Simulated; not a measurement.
Consider the redistribution: `N#[C][Ge]([F])([Cl])[Cl]` + `O[SiH]` → `N#[C][GeH]([F])[Cl]` + `O[Si]Cl`.

Isolated molecules relaxed with PBE0-D4/def2-TZVP; ΔE leaves out vibrations. CCSD(T)/CBS is the MP2 limit (def2-TZVPP, def2-QZVPP) plus CCSD(T) − MP2 in def2-TZVPP, frozen cores. This one scheme is used for every species. DFT in def2-TZVPP. For Ge outer-core shells are correlated without core-valence functions, which leaves a few kJ/mol of doubt a bond. Scalar relativity is left out up to krypton. One conformer a species, not always the lowest.

CCSD(T)/CBS gives -100.4 kJ/mol.

(1) Another level gave -103.5 kJ/mol. Which?
A. LDA (SPW92)/def2-TZVPP
B. RPA@PBE/def2-TZVPP
C. CAM-B3LYP-D4/def2-TZVPP
D. MP2/def2-TZVPP

Largest T1 diagnostic among the species: 0.016.

Answers

(1) C. CAM-B3LYP-D4 -103.5, MP2/def2-TZVPP -97.1, LDA (SPW92) -111.1, RPA@PBE/def2-TZVPP -87.1 kJ/mol.

At CCSD(T), def2-SVP lies +18.2 kJ/mol from the extrapolated value and def2-TZVPP +7.1 kJ/mol. The D4 term adds +3.5 kJ/mol with B3LYP and +2.1 kJ/mol with PBE0; it sums over pairs of atoms, weighted by their polarisabilities, and B3LYP, whose exchange is more repulsive, gets the larger term.

B3LYP here is the variant with VWN-RPA as its local correlation; programs differ in this.

CCSD(T)/CBS has its own doubt, a few kJ/mol and more with outer-core shells, so smaller differences from it don't rank the levels.

Wall times of runs on species here (4 to 6 atoms): PBE0-D4/def2-TZVPP single point (4 runs), 0.3 to 3.9 s each; PBE0-D4/def2-TZVP vibrational analysis (4 runs), 6 s to 2.1 min each. They ran on 2 to 4 threads of Arm Neoverse V1 or Arm Neoverse V2 (where recorded). Some hosts were shared, so the times are rough. The program was a development build.
